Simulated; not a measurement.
The gradient vanishes at this geometry of CH(OH).

```xyz
4

C     -0.7050     0.0000     0.4493
H      0.1759     0.0000     1.1458
O     -0.2228     0.0000    -0.7738
H      0.7518     0.0000    -0.8214
```
Charge 0, spin multiplicity 1.

Question: Minimum or saddle, according to frozen-core CCSD(T)/def2-TZVP, restricted as run?

Answer: Minimum. Harmonic wavenumbers (cm⁻¹): 1007, 1227, 1327, 1480, 2768, 3595. Another start of this set ends 5.11 kcal/mol lower at this level (bent, 102°; that end against this one: another conformation, H–C–O–H torsions 180° against 0°; Cs). The log notes that the restricted HF determinant, a minimum among restricted ones, is lowered by spin polarisation, as is common in HF with low-lying triplets, stretched bonds or diradicals.
